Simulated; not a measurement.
Fl5+, 109 electrons, occupied as [Rn] 5f14 6d9 (not the ground configuration). All-electron calculation, scalar-relativistic Kohn-Sham, LDA (Slater exchange, Perdew-Wang correlation), spin-polarised, spherical densities, finite nucleus; open shells are filled with parallel spins first (spin-orbit coupling, left out, can overturn this in heavy ions); Fermi nuclear charge, rms radius 6.1 fm (estimated from 0.836 A^(1/3) + 0.57 fm). Program: a radial shooting solver on a logarithmic mesh with Libxc functionals.

X-ray form factor f0, the Fourier transform of the density (f0(0) = 109):

sin(theta)/lambda (1/angstrom)  f0 (electrons)
0.05                                   108.155
0.1                                    105.733
0.15                                   102.047
0.2                                     97.516
0.25                                    92.563
0.3                                     87.544
0.4                                     78.182
0.5                                     70.247
0.6                                     63.660
0.8                                     53.346
1                                       45.608
1.25                                    38.496
1.5                                     33.299
2                                       25.565

The run behind this needed 0.4 s (wall time) on one thread (processor not recorded).
